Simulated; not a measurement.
Family: H-ended zinc-blende AlP [110] rods of face-fused cages. All species are isolated molecules in the gas phase. Each species was relaxed from one start; no search for lower structures was made at this level. All members: neutral, multiplicity 1. Level: PBE-D3(BJ)/def2-SVP.

| species | n (atoms other than H) | 1/n | HOMO–LUMO gap (eV) |
|---|---|---|---|
| Al23P23H52 rod of 10 cages | 46 | 0.0217 | 0.81 |
| Al19P19H44 rod of 8 cages | 38 | 0.0263 | 1.22 |
| Al15P15H36 rod of 6 cages | 30 | 0.0333 | 2.49 |
| Al11P11H28 rod of 4 cages | 22 | 0.0455 | 3.31 |
| Al7P7H20 rod of 2 cages | 14 | 0.0714 | withheld |

Task: Fit HOMO–LUMO gap = a + b·x to the 4 complete rows by least squares, with x = 1/n. Give a, b and the rms residual, and predict the withheld value.

Result: Means of the 4 rows: x̄ = 0.0317, ȳ = 1.9575 eV. Σ(x − x̄)² = 0.00032216 and Σ(x − x̄)(y − ȳ) = 0.034974, so b = 108.561 and a = ȳ − b·x̄ = -1.484 eV. The rms residual is 0.210 eV. At x = 0.0714 the line gives 6.27 eV, outside the range of the fitted rows. The run for Al7P7H20 rod of 2 cages gave 4.17 eV, so the line is off by 2.10 eV, more than twice the rms residual. These rods are strongly polar: the dipole moment grows from 7.5 D at 2 cages to 68 D at 10 cages. The fall of the gap therefore should not be read as quantum confinement alone, and the negative intercept is not the gap of an infinite rod or of bulk AlP.

Codes: unnamed code.
